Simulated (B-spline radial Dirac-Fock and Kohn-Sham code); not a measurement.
Elastic scattering of 112 eV positrons by the free americium atom

Level of theory: relativistic (Dirac) partial waves in the static field of the Dirac-Fock atom, without polarisation or absorption potentials; a radial finite-basis atomic code. Below a few hundred eV the neglected polarisation potential matters, most of all at small angles.

Input file task.json (cfg lists n, l and occupation; rrms is the nuclear radius in fm):

```json
{"items": [{
  "Z": 95,
  "q": 0,
  "cfg": [[1, 0, 2], [2, 0, 2], [2, 1, 6], [3, 0, 2], [3, 1, 6], [3, 2, 10], [4, 0, 2], [4, 1, 6], [4, 2, 10], [4, 3, 14], [5, 0, 2], [5, 1, 6], [5, 2, 10], [5, 3, 7], [6, 0, 2], [6, 1, 6], [7, 0, 2]],
  "A": 243,
  "rrms": 5.9048,
  "do": "elastic",
  "energies": [[112.0, 1]],
  "theta": [0, 1, 2, 3, 5, 7, 10, 15, 20, 25, 30, 40, 50, 60, 70, 80, 90, 100, 110, 120, 130, 140, 150, 160, 170, 180]
}]}
```

Launch: `python xray2_run.py task.json out`

| θ (°) | dσ/dΩ (a₀²/sr) |
| --- | --- |
| 0 | 161 |
| 1 | 159 |
| 2 | 155 |
| 3 | 148 |
| 5 | 128 |
| 7 | 104 |
| 10 | 69.3 |
| 15 | 31.2 |
| 20 | 14.5 |
| 25 | 7.81 |
| 30 | 4.74 |
| 40 | 2.23 |
| 50 | 1.32 |
| 60 | 0.886 |
| 70 | 0.640 |
| 80 | 0.488 |
| 90 | 0.388 |
| 100 | 0.321 |
| 110 | 0.273 |
| 120 | 0.239 |
| 130 | 0.214 |
| 140 | 0.196 |
| 150 | 0.183 |
| 160 | 0.175 |
| 170 | 0.170 |
| 180 | 0.168 |

The total elastic cross section is 30.7 a₀², the first transport cross section 5.40 a₀² and the second, weighted with (3/2) sin²θ, 9.10 a₀². The mean deflection is ⟨1 − cos θ⟩ = 0.176, and 5.2 % of the collisions scatter beyond 90°.

Phase shifts modulo π (rad) for κ = −1 to −5: -0.348, 0.812, -1.526, -0.998, -0.662.

Values without a named source are computed, but for edge energies of neutral atoms, which are taken from tables.
